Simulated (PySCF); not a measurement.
# Identify the compound

An unknown has the formula C8H8F2. Its calculated NMR data are:

$^{1}$H NMR (400 MHz, computed): δ 6.07 (m, 1H), 5.73 (m, 1H), 2.97 (m, 1H), 2.47 (m, 1H), 2.40 (m, 1H), 1.42 (s, 3H).

$^{13}$C{$^{1}$H} NMR (computed): δ 198.9 (C), 198.1 (C), 119.2 (CH), 117.0 (CH), 82.6 (CH2), 56.5 (C), 49.6 (CH), 16.2 (CH3).

Computational details: NMR shieldings at PBE0/pcSseg-1/GIAO, GFN2-xTB geometry, in PySCF 2.14.0 with density-fitted response routines (relativity neglected, equivalent nuclei averaged, one conformer, gas phase).

References, each an isolated molecule treated in the same way: $^{1}$H (σref 31.72) and $^{13}$C (σref 186.93) vs TMS.

Question: Which of these isomers gave the spectra?
A. C[C@@]12C=C(F)[C@@H](C=C1F)C2
B. CC(F)(F)c1ccccc1
C. FC(F)C1=CC2(C=C1)CC2

Answer: A. 

- Rings plus π bonds: 4 (2 rings in the answer).
- 8 carbon signals for 8 carbons: no two carbons are equivalent.
- Carbon types of the structure: 3 × C, 3 × CH, 1 × CH2, 1 × CH3, which accounts for all hydrogens.
- δC 198.9, 198.1: fully substituted alkene carbon.
- δC 119.2, 117.0: alkene CH; the olefinic region.
- δC 82.6: sp3 CH2 in a ring.
- δC 16.2: methyl carbon; aliphatic region, no heteroatom directly attached.
- δH 6.07, 5.73: hydrogen on an alkene CH; olefinic region.

The others: FC(F)C1=CC2(C=C1)CC2 would give 7 carbon signals, not 8; CC(F)(F)c1ccccc1 would give 6 carbon signals, not 8.

Splittings by $^{19}$F in the carbon and heteronuclear signals aren't shown, as no couplings were computed. Shifts are as computed. Against solution values, carbons near 30 ppm lie about +3 ppm off and those near 130 ppm about +5 ppm. Of 1211 compounds with measured shifts, 218 miss one by over three times the rms of a fit or turn the order of signals round; such compounds aren't used in these exercises. Multiplicities follow the n + 1 count of equivalent neighbours, as no J values were calculated; m marks all less simple cases, F and P coupling included.

Timing: 3 timed runs behind this (PBE0/pcSseg-1 NMR shielding; inputs of 18 atoms) took 35 to 76 s of wall time each, on one thread of Arm Neoverse N1 (where recorded). Some hosts were shared with other jobs, which can slow a run.
